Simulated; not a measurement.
Exchange energies: the exact (Fock) value of the Kohn-Sham orbitals and density-functional approximations, as 100 (|E| - |E exact|)/|E exact|, negative where the magnitude is too small. Species: C4+ [He]; F2+ [He] 2s2 2p3; Be+ [He] 2s1; Mg+ [Ne] 3s1. Method: non-relativistic Kohn-Sham, r2SCAN, spin-polarised, spherical densities, point nucleus; meta-GGA in the generalised Kohn-Sham scheme; computed with a radial shooting solver on a logarithmic mesh with Libxc functionals. Every spin shell is full or empty, so the densities are truly spherical. Functionals are evaluated on that one density, not self-consistently.

functional            C4+       F2+       Be+       Mg+
exact (hartree)  -3.52318  -9.20203  -2.50280  -15.8413
LDA                -14.11    -10.29    -13.46     -8.61
PBE                 -1.82     -0.90     -1.28     -0.48
PW91                -1.52     -0.52     -0.96     -0.07
PW86                -0.03     +0.43     +0.47     +0.71
WC                  -3.81     -2.39     -3.33     -1.69
B86b                -0.86     -0.16     -0.37     +0.19
EV93                +4.05     +2.58     +4.54     +1.81
TPSS                +0.13     +0.25     +0.37     +0.40
revTPSS             +0.11     -0.20     +0.26     -0.21
r2SCAN              +0.14     -0.11     -0.02     +0.15
MS2                 +0.19     +0.25     +0.48     +0.31
Tao-Mo              +0.19     +0.11     +0.52     +0.12
MVS                 +0.15     -0.29     -0.07     -0.08

Timing: 4 timed runs behind this took 0.06 to 0.12 s of wall time each, on one thread (processor not recorded).
